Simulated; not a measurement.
Species: Sr+. Configuration: [Kr] 5s1. Method: scalar-relativistic Kohn-Sham, MS2 meta-GGA, spin-polarised, spherical densities, finite nucleus; open shells are filled with parallel spins first (spin-orbit coupling, left out, can overturn this in heavy ions); meta-GGA in the generalised Kohn-Sham scheme; Fermi nuclear charge, rms radius 4.224 fm; computed with a radial shooting solver on a logarithmic mesh with Libxc functionals.

Normalised radial functions P(r) = r R(r), r in bohr:

| r | 4s up | 4p down |
|---|---|---|
| 0.004231 | 0.0866 | 0.0040 |
| 0.006518 | 0.1192 | 0.0088 |
| 0.01012 | 0.1558 | 0.0192 |
| 0.01559 | 0.1835 | 0.0401 |
| 0.0242 | 0.1780 | 0.0801 |
| 0.03728 | 0.1033 | 0.1446 |
| 0.05789 | -0.0667 | 0.2276 |
| 0.08989 | -0.2667 | 0.2732 |
| 0.1385 | -0.2846 | 0.1722 |
| 0.215 | 0.0661 | -0.1398 |
| 0.3311 | 0.4754 | -0.4251 |
| 0.5142 | 0.2456 | -0.2397 |
| 0.792 | -0.5750 | 0.4190 |
| 1.23 | -0.9840 | 0.8915 |
| 1.909 | -0.5811 | 0.6822 |
| 2.941 | -0.1332 | 0.2368 |
| 4.567 | -0.0106 | 0.0313 |
| 7.034 | -0.0002 | 0.0011 |
| 10.92 | 0.0000 | 0.0000 |

4s up: eigenvalue -48.415 eV, 3 radial nodes at r = 0.0499, 0.202, 0.593 bohr, <r> = 1.36 bohr, 90 % of the charge inside 1.99 bohr. 4p down: eigenvalue -29.678 eV, 2 radial nodes at r = 0.181, 0.614 bohr, <r> = 1.55 bohr, 90 % of the charge inside 2.31 bohr.

Time and hardware: the run behind this took 0.26 s of wall time on one thread (processor not recorded).
